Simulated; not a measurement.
Input: A basis named .json is the Basis Set Exchange file of that set.

Input:
```yaml
crystal:
  periodic: [false, false, false]
  atoms:
    - {symbol: Ge, position_ang: [-0.13787901, -0.70653447, -0.11847276]}
    - {symbol: O, position_ang: [1.70995650, -0.50860189, -0.37761207]}
    - {symbol: Cl, position_ang: [-0.66448713, 1.62851734, 0.29063880]}
    - {symbol: H, position_ang: [-0.04865765, -0.97579602, 1.49866258]}
    - {symbol: H, position_ang: [2.07741535, -0.03108058, 0.37250271]}
basis:
  gaussian:
    orbitals: def2-QZVPP.json
hamiltonian:
  xc: pbe
total_charge: -1
magnetization: {spin_polarized: false}
correlation: {method: rpa, electrons: outside_noble_gas}
```

Question: What final total energy does it print?

Answer: -2612.03293 Eh (RPA@PBE/def2-QZVPP). The basis has 276 functions. The run takes roughly 29 core-seconds.
